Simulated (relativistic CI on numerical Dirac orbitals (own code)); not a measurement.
## Electric-dipole transitions in Og²⁺

Method of calculation: Dirac-Coulomb-Breit CI, orbitals from a KLI potential per configuration, model QED (radiative potential, 1s self-energy scaled to tabulated hydrogen-like ionisation energies up to Z = 110 and extrapolated), valence Slater integrals scaled by 0.85, P86 correlation energy added to each configuration (own radial code, finite nucleus).

CI space (outside the closed core [Rn] 5f14 6d10): 7s2 7p4, 7s2 7p3 7d, 7s2 7p3 8s, 7s 7p5, 7s2 7p3 7f, 7s2 7p3 8p, 7s2 7p3 6f, 7s2 7p3 9s, 7s2 7p3 8d, 7s2 7p3 9p, 7p6, 7s2 7p3 5g, 7s 7p4 7d, 7s2 7p2 7d2, 7s2 7p 7d3, 7s2 7p 7d2 8s, 7s2 7p 7d2 7f, 7s2 7p 7d2 8p, 7s2 7p 6f 7d2. Double excitations out of closed p, d and f shells are left out; levels of such configurations are missing from the list, as are those of other unlisted configurations, and high levels can miss mixing partners. These lack a partner that the ground configuration has and come out too high: 7s2 7p3 9s, 7s2 7p3 8d, 7s2 7p3 9p, 7s2 7p3 5g, 7s 7p4 7d.

| λ vac (Å) | Lower | Upper | A (s⁻¹) | gf | Branching (%) |
| --- | --- | --- | --- | --- | --- |
| 451.71 | 7s2 7p4 3P_2 [1] | 7s 7p5 3P°_2 [129] | 1.65e+10 | 2.53e+00 | n/a |
| 496.50 | 7s2 7p4 3P_2 [1] | 7s2 7p3 7d 1D°_2 [96] | 1.16e+10 | 2.15e+00 | n/a |
| 504.64 | 7s2 7p4 3P_2 [1] | 7s2 7p3 7d 3S°_1 [93] | 1.13e+10 | 1.29e+00 | 74.0 |
| 504.94 | 7s2 7p4 3P_2 [1] | 7s2 7p3 7d 3D°_2 [92] | 5.92e+09 | 1.13e+00 | 64.7 |
| 512.72 | 7s2 7p4 1S_0 [2] | 7s2 7p3 7d 3D°_1 [103] | 1.44e+10 | 1.70e+00 | n/a |
| 521.17 | 7s2 7p4 3P_2 [1] | 7s2 7p3 7d 3D°_3 [83] | 1.62e+10 | 4.63e+00 | 98.4 |
| 682.88 | 7s2 7p4 3P_2 [1] | 7s2 7p3 8d 3D°_3 [39] | 2.82e+09 | 1.38e+00 | 84.7 |
| 768.31 | 7s2 7p4 3P_1 [6] | 7s 7p5 3P°_2 [129] | 4.45e+09 | 1.97e+00 | n/a |
| 907.95 | 7s2 7p4 1D_2 [11] | 7s2 7p3 7d 1F°_3 [102] | 8.18e+09 | 7.08e+00 | n/a |
| 936.20 | 7s2 7p4 3P_1 [6] | 7s2 7p3 7d 3D°_2 [92] | 3.13e+09 | 2.06e+00 | 34.2 |
| 945.46 | 7s2 7p3 7d 3P°_2 [12] | 7s2 7p2 7d2 3P_2 [98] | 5.93e+09 | 3.97e+00 | n/a |
| 968.31 | 7s2 7p4 3P_2 [1] | 7s2 7p3 7d 3D°_3 [15] | 6.90e+09 | 6.79e+00 | 100.0 |
| 972.89 | 7s2 7p3 7d 3F°_3 [7] | 7s2 7p2 7d2 3F_4 [87] | 5.39e+09 | 6.88e+00 | n/a |
| 981.23 | 7s2 7p3 7d 3F°_4 [8] | 7s2 7p2 7d2 3F_4 [87] | 2.09e+09 | 2.71e+00 | n/a |
| 989.28 | 7s2 7p3 7d 3D°_2 [5] | 7s2 7p2 7d2 3F_3 [79] | 2.87e+09 | 2.95e+00 | n/a |
| 1014.2 | 7s2 7p3 7d 3D°_3 [15] | 7s2 7p2 7d2 3H_4 [97] | 8.19e+09 | 1.14e+01 | n/a |
| 1037.1 | 7s2 7p4 3P_2 [1] | 7s2 7p3 7d 3P°_2 [12] | 3.09e+09 | 2.49e+00 | 100.0 |
| 1044.3 | 7s2 7p4 1S_0 [2] | 7s2 7p3 7d 3D°_1 [16] | 4.66e+09 | 2.29e+00 | 83.7 |
| 1347.5 | 7s2 7p4 3P_2 [1] | 7s2 7p3 8s 1P°_1 [4] | 1.72e+09 | 1.41e+00 | 89.9 |
| 1406.0 | 7s2 7p4 3P_2 [1] | 7s2 7p3 8s 3P°_2 [3] | 9.81e+08 | 1.45e+00 | 100.0 |
| 2282.1 | 7s2 7p3 6f 3G_3 [20] | 7s2 7p3 5g 3G°_4 [54] | 6.80e+08 | 4.78e+00 | 79.0 |
| 2337.0 | 7s2 7p3 8s 3P°_2 [3] | 7s2 7p3 8p 3D_3 [17] | 7.28e+08 | 4.17e+00 | 83.8 |
| 2360.3 | 7s2 7p3 6f 3F_4 [22] | 7s2 7p3 5g 3G°_5 [55] | 5.16e+08 | 4.74e+00 | 61.4 |
| 2399.9 | 7s2 7p3 6f 3G_5 [23] | 7s2 7p3 5g 3H°_6 [58] | 7.35e+08 | 8.25e+00 | 90.4 |
| 2405.9 | 7s2 7p3 8s 1P°_1 [4] | 7s2 7p3 8p 3P_2 [19] | 3.43e+08 | 1.49e+00 | 46.4 |
| 2484.0 | 7s2 7p3 6f 3D_3 [24] | 7s2 7p3 5g 3G°_4 [56] | 6.60e+08 | 5.49e+00 | 78.6 |
| 2499.8 | 7s2 7p3 8s 1P°_1 [4] | 7s2 7p3 8p 3P_1 [18] | 5.93e+08 | 1.67e+00 | 66.8 |
| 2839.7 | 7s2 7p3 6f 3F_2 [28] | 7s2 7p3 5g 3F°_3 [61] | 7.14e+08 | 6.04e+00 | 79.0 |
| 3261.2 | 7s2 7p3 8p 3P_2 [19] | 7s2 7p3 8d 3D°_3 [39] | 3.70e+08 | 4.13e+00 | 11.1 |
| 3366.5 | 7s2 7p3 8p 3D_3 [17] | 7s2 7p3 8d 3F°_4 [35] | 4.51e+08 | 6.90e+00 | 90.7 |

Terms are leading LS components. Brackets give the number of a level in order of energy, since labels repeat. The list gives strong lines, with weight on those to low levels, without lines whose two gauges differ by over a factor of 2.5, among the lowest 134 of 1849 levels, so that lines to higher ones, which can be the strongest, are missing, and without lines across small gaps between configurations, and without 55 lines that miss the measured interval by over 3.5 %, start from a term whose rates miss tabulated ones by over 60 %, have gauges far apart or, lacking measured levels, span too small a gap for the errors found; lines with a level outside our table were not tested and can miss by more. Levels whose partners in the same complex of configurations lie outside the list can be far off, and so can their lines. Rates are taken at the computed energies, electric ones in the length gauge.

Correlation outside the listed configurations is missing or only estimated: errors of thousands of cm⁻¹ between configurations and terms are usual at this charge. Rates and lifetimes follow the computed energies and can be off by large factors. The fine structure of a lone outer electron comes out too small, for d and f at times inverted, and misplaced configurations move strength between like terms.

LS names give the leading component of a level, which can be under half, so a name can repeat, a term be missing and a line seem to break the LS rules.

The run behind this took 6.6 s (wall time) on one thread of Intel Xeon Platinum 8259CL (Skylake/Cascade Lake). The host was shared with other jobs.
